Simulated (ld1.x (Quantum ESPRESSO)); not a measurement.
# Pseudopotential generation for samarium: PAW, PBE, scalar-relativistic.

Input for ld1.x (Quantum ESPRESSO) 7.5:

```
&input
   title='Sm', zed=62., rel=1, dft='PBE', iswitch=3,
   config='[Xe] 4f5 5d1 6s2 6p0',
   nld=3, rlderiv=3.80, eminld=-5.0, emaxld=5.0, deld=0.02
 /
 &inputp
   pseudotype=3, lpaw=.true., tm=.true., lloc=-2, rcloc=2.70,
   nlcc=.true., rcore=1.85,
   which_augfun='PSQ', rmatch_augfun=2.20,
   file_pseudopw='Sm.UPF', file_wfcaegen='ae.wfc', file_wfcncgen='nc.wfc', file_beta='beta', file_chi='chi', file_wfcusgen='us.wfc'
 /
6
5S  1  0   2.00   0.00  2.40  2.70  0.0
6S  2  0   2.00   0.00  2.40  2.70  0.0
5P  2  1   6.00   0.00  2.15  2.30  0.0
6P  3  1   0.00   0.00  2.15  2.30  0.0
5D  3  2   1.00   0.00  2.85  3.50  0.0
5D  3  2   0.00   4.25  2.85  3.50  0.0
 &test
   configts(1)='5s2 5p6 5d1 6s2 6p0'
 /
```

Command:

```bash
ld1.x < Sm.in > Sm.out
```

The program printed (shortened: banner, matrices, multipoles, cross overlaps and the repeated all-electron block are left out):

```
Program LD1 v.7.5
     --------------------------- All-electron run ----------------------------

     Sm
     scalar relativistic calculation

     atomic number is 62.00
     dft =PBE   lsd =0 sic =0 latt =0  beta=0.20 tr2=1.0E-14
     Exchange-correlation= PBE
                           (   1   4   3   4   0   0   0)
     mesh =1259 r(mesh) =  99.27220 a.u. xmin = -7.00 dx = 0.01250
     1 Ry =  13.60569312 eV, c = 137.03599908

     n l     nl                  e(Ry)          e(Ha)          e(eV)
     1 0     1S 1( 2.00)     -3431.3865     -1715.6933    -46686.3922
     2 0     2S 1( 2.00)      -561.1353      -280.5676     -7634.6346
     2 1     2P 1( 6.00)      -500.5678      -250.2839     -6810.5723
     3 0     3S 1( 2.00)      -123.3880       -61.6940     -1678.7794
     3 1     3P 1( 6.00)      -104.4579       -52.2289     -1421.2220
     4 0     4S 1( 2.00)       -24.9288       -12.4644      -339.1729
     4 1     4P 1( 6.00)       -18.6979        -9.3489      -254.3976
     3 2     3D 1(10.00)       -78.8396       -39.4198     -1072.6671
     5 0     5S 1( 2.00)        -3.4336        -1.7168       -46.7162
     5 1     5P 1( 6.00)        -1.9107        -0.9554       -25.9964
     4 2     4D 1(10.00)        -9.9553        -4.9776      -135.4482
     4 3     4F 1( 5.00)        -0.5851        -0.2926        -7.9608
     5 2     5D 1( 1.00)        -0.2014        -0.1007        -2.7408
     6 0     6S 1( 2.00)        -0.2936        -0.1468        -3.9947
     6 1     6P 1( 0.00)        -0.0982        -0.0491        -1.3363

     final scf error:  7.0E-15 reached in  36 iterations

     Etot =  -20854.215959 Ry,  -10427.107979 Ha, -283736.062657 eV

     Ekin =   22293.831632 Ry,   11146.915816 Ha,  303323.031722 eV
     Encl =  -50742.541886 Ry,  -25371.270943 Ha, -690387.453185 eV
     Eh   =    8064.311832 Ry,    4032.155916 Ha,  109720.552030 eV
     Exc  =    -469.817536 Ry,    -234.908768 Ha,   -6392.193224 eV

     normalization and overlap integrals

     s(1S/1S) =  1.000000  <r> =   0.0227  <r2> =    0.0007  r(max) =   0.0144
     s(2S/2S) =  1.000000  <r> =   0.0970  <r2> =    0.0111  r(max) =   0.0819
     s(2P/2P) =  1.000000  <r> =   0.0855  <r2> =    0.0089  r(max) =   0.0662
     s(3S/3S) =  1.000000  <r> =   0.2549  <r2> =    0.0743  r(max) =   0.2341
     s(3P/3P) =  1.000000  <r> =   0.2533  <r2> =    0.0744  r(max) =   0.2283
     s(4S/4S) =  1.000000  <r> =   0.5783  <r2> =    0.3773  r(max) =   0.5408
     s(4P/4P) =  1.000000  <r> =   0.6119  <r2> =    0.4257  r(max) =   0.5615
     s(3D/3D) =  1.000000  <r> =   0.2310  <r2> =    0.0628  r(max) =   0.1869
     s(5S/5S) =  1.000000  <r> =   1.3873  <r2> =    2.1637  r(max) =   1.2497
     s(5P/5P) =  1.000000  <r> =   1.6186  <r2> =    2.9754  r(max) =   1.4160
     s(4D/4D) =  1.000000  <r> =   0.6675  <r2> =    0.5167  r(max) =   0.5830
     s(4F/4F) =  1.000000  <r> =   0.9249  <r2> =    1.1280  r(max) =   0.6052
     s(5D/5D) =  1.000000  <r> =   2.8596  <r2> =   10.0661  r(max) =   2.0095
     s(6S/6S) =  1.000000  <r> =   4.0995  <r2> =   19.0865  r(max) =   3.4829
     s(6P/6P) =  1.000000  <r> =   5.7239  <r2> =   37.7718  r(max) =   4.6430

     ------------------------ End of All-electron run ------------------------

     --------------------- Generating PAW atomic setup --------------------

      Generating local potential from pseudized AE potential:
      Matching radius rcloc =   2.7000
      Enforcing V''(0)=0 (lloc=-2)

      Local pseudo, rcloc= 2.712 Estimated cut-off energy=     4.50 Ry

      Computing core charge for nlcc:

       r > 1.86 : true rho core
       r < 1.86 : rho core = a sin(br)/r    a=   0.74  b=   1.43

      Integrated core pseudo-charge :   1.31
      Wfc-us  5S rcutus= 2.712  Estimated cut-off energy=     7.89 Ry
      Wfc-us  6S rcutus= 2.712  Estimated cut-off energy=    16.07 Ry
      Wfc-us  5P rcutus= 2.277  Estimated cut-off energy=    16.15 Ry
      Wfc-us  6P rcutus= 2.277  Estimated cut-off energy=    28.32 Ry
      Wfc-us  5D rcutus= 3.483  Estimated cut-off energy=     9.55 Ry
      Wfc-us  5D rcutus= 3.483  Estimated cut-off energy=    14.74 Ry

     Required augmentation: PSQ   radius:    2.200000

     Q pseudized with Bessel functions
     Expected ecutrho=      81.7991 due to l1=  2   l2=  2

     Estimated PAW energy = -527.374355 Ryd

     ------------------- End of pseudopotential generation -------------------

     Computing logarithmic derivative in   3.77777
     Computing logarithmic derivative in   3.77777
     Computing the partial wave expansion
     R is outside the sphere for l=    0 j= 0.00
     R is outside the sphere for l=    0 j= 0.00
     R is outside the sphere for l=    1 j= 0.00
     R is outside the sphere for l=    1 j= 0.00
     R is outside the sphere for l=    2 j= 0.00
     R is outside the sphere for l=    2 j= 0.00

     ---------------------- Testing the pseudopotential ----------------------

     Sm
     scalar relativistic calculation

     atomic number is 62.00   valence charge is 11.00
     dft = SLA  PW   PBX  PBC   lsd =0 sic =0 latt =0  beta=0.20 tr2=1.0E-14
     mesh =1259 r(mesh) =  99.27220 xmin = -7.00 dx = 0.01250

     n l     nl             e AE (Ry)        e PS (Ry)    De AE-PS (Ry)
     1 0     5S   1( 2.00)       -3.43358       -3.43355       -0.00003
     2 1     5P   1( 6.00)       -1.91070       -1.91067       -0.00003
     3 2     5D   1( 1.00)       -0.20144       -0.20143       -0.00001
     2 0     6S   1( 2.00)       -0.29360       -0.29360       -0.00000
     3 1     6P   1( 0.00)       -0.09822       -0.09822       -0.00000

     eps = 1.5E-15  iter =  6

     Etot =  -20854.215959 Ry,  -10427.107979 Ha, -283736.062657 eV
     Etotps =  -527.374353 Ry,    -263.687176 Ha,   -7175.293604 eV

     Ekin =     132.774995 Ry,      66.387498 Ha,    1806.495842 eV
     Encl =    -244.728417 Ry,    -122.364209 Ha,   -3329.699747 eV
     Ehrt =      54.396693 Ry,      27.198347 Ha,     740.104713 eV
     Ecxc =    -469.817624 Ry,    -234.908812 Ha,   -6392.194413 eV
     (Ecc =      -0.745280 Ry,      -0.372640 Ha,     -10.140055 eV)

     ---------------------- End of pseudopotential test ----------------------
```

Generation and configuration tests took about 1.3 s on one core of a shared server CPU.

Transferability test of the new file with ld1.x, input:

```
&input
   title='Sm', zed=62., rel=1, dft='PBE', iswitch=2,
   config='[Xe] 4f5 5d1 6s2 6p0'
 /
 &test
   file_pseudo='Sm.UPF', nconf=8,
   configts(1)='5s2 5p6 5d1 6s2 6p0',
   configts(2)='5s2 5p6 5d1 6s1 6p0',
   configts(3)='5s2 5p6 5d1 6s0 6p0',
   configts(4)='5s2 5p6 5d0 6s0 6p0',
   configts(5)='5s2 5p6 5d2 6s0 6p0',
   configts(6)='5s2 5p6 5d1.5 6s1.5 6p0',
   configts(7)='5s2 5p6 5d0 6s2 6p1',
   configts(8)='5s2 5p6 5d1 6s0 6p1'
 /
```

```bash
ld1.x < Sm.test.in > Sm.test.out
```

Pseudopotential blocks of its output, shortened (energy terms left out):

```
     ---------------------- Testing the pseudopotential ----------------------

     n l     nl             e AE (Ry)        e PS (Ry)    De AE-PS (Ry)
     1 0     5S   1( 2.00)       -3.43358       -3.43355       -0.00003
     2 1     5P   1( 6.00)       -1.91070       -1.91067       -0.00003
     3 2     5D   1( 1.00)       -0.20144       -0.20143       -0.00001
     2 0     6S   1( 2.00)       -0.29360       -0.29360       -0.00000
     3 1     6P   1( 0.00)       -0.09822       -0.09822       -0.00000

     eps = 1.5E-15  iter =  6

     Etot =  -20854.215959 Ry,  -10427.107979 Ha, -283736.062657 eV
     Etotps =  -527.374353 Ry,    -263.687176 Ha,   -7175.293604 eV

     ---------------------- End of pseudopotential test ----------------------

          ---------------------- Testing the pseudopotential ----------------------

     n l     nl             e AE (Ry)        e PS (Ry)    De AE-PS (Ry)
     1 0     5S   1( 2.00)       -3.88984       -3.89358        0.00374
     2 1     5P   1( 6.00)       -2.36624       -2.36946        0.00322
     3 2     5D   1( 1.00)       -0.62537       -0.62699        0.00162
     2 0     6S   1( 1.00)       -0.66285       -0.66381        0.00096
     3 1     6P   1( 0.00)       -0.41510       -0.41564        0.00054

     eps = 6.0E-15  iter = 19

     Etot =  -20853.741612 Ry,  -10426.870806 Ha, -283729.608843 eV
     Etotps =  -526.899517 Ry,    -263.449758 Ha,   -7168.833131 eV
     dEtot_ae =       0.474347 Ry
     dEtot_ps =       0.474836 Ry,   Delta E=      -0.000489 Ry

     ---------------------- End of pseudopotential test ----------------------
```

The test run then stopped with an error in new_paw_hamiltonian: “negative rho”.
